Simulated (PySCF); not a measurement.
One of the candidates below gave these computed data.

All candidates are C5H10O2.

| technique | computed result |
| --- | --- |
| Dipole | 1.71 D [CAM-B3LYP/def2-SVPD] |
| UV, strongest line | among the 8 lowest singlet transitions: S5 at 8.83 eV (140 nm, f = 0.111) [TDDFT CAM-B3LYP/def2-SVPD] |
| Rotational structure | rotational constants A, B, C: 8.018, 1.063, 0.961 GHz [GFN2-xTB] |
| UV, first state | lowest singlet excitation: 5.96 eV (208 nm, f = 0.000) [TDDFT CAM-B3LYP/def2-SVPD] |
| Triplet | lowest triplet excitation (Tamm–Dancoff): 5.45 eV [TDA CAM-B3LYP/def2-SVPD] |
| Polarisability | 68.5 au [CAM-B3LYP/def2-SVPD] |

Electronic properties: PySCF, gas phase, density fitting. Levels stand in brackets. One conformer (not necessarily the lowest) at the GFN2-xTB geometry, without solvent, vibrations or thermal averaging.

Problem. Which candidate is it?
A. `COCCCC=O`
B. `CCCCC(=O)O`
C. `COCOC1CC1`

Solution. B. It is `CCCCC(=O)O`. Numbering: `[CH3:1][CH2:2][CH2:3][CH2:4][C:5](=[O:6])[OH:7]`. Its formula, C5H10O2, gives 1 degree of unsaturation: 0 rings and 1 π bond in the structure found. By its constants the optimised geometry is an asymmetric top.

The others, at the same levels:
- `COCCCC=O` fails: its computed lowest singlet excitation is 4.39 eV (282 nm, f = 0.000) (against 5.96 eV), lowest triplet excitation (Tamm–Dancoff) is 3.80 eV (against 5.45 eV) and strongest line among the 8 lowest singlet transitions is S5 at 8.02 eV (155 nm, f = 0.048) (against S5 at 8.83 eV).
- `COCOC1CC1` fails: its computed lowest singlet excitation is 7.60 eV (163 nm, f = 0.010) (against 5.96 eV), lowest triplet excitation (Tamm–Dancoff) is 7.47 eV (against 5.45 eV) and strongest line among the 8 lowest singlet transitions is S8 at 8.60 eV (144 nm, f = 0.039) (against S5 at 8.83 eV).

Each candidate is one conformer, not necessarily the lowest. The conformers computed, where there is a choice (atom-mapped SMILES and torsion angles):
- `[CH3:1][CH2:2][CH2:3][CH2:4][C:5](=[O:6])[OH:7]`: C1–C2–C3–C4 179°, C2–C3–C4–C5 -178°, C3–C4–C5–O6 4°, H–O7–C5–C4 -179°
- `[CH3:1][O:2][CH2:3][CH2:4][CH2:5][CH:6]=[O:7]`: C1–O2–C3–C4 178°, O2–C3–C4–C5 -61°, C3–C4–C5–C6 -73°, C4–C5–C6–O7 -3°
- `[CH3:1][O:2][CH2:3][O:4][CH:5]1[CH2:6][CH2:7]1`: C1–O2–C3–O4 -67°, O2–C3–O4–C5 -68°, C3–O4–C5–C6 -87°

Timing: 3 timed runs behind this (TDDFT CAM-B3LYP/def2-SVPD; inputs of 17 atoms) took 57 to 88 s of wall time each, on one thread of Intel Xeon Platinum 8259CL (where recorded). Some hosts were shared with other jobs, which can slow a run.
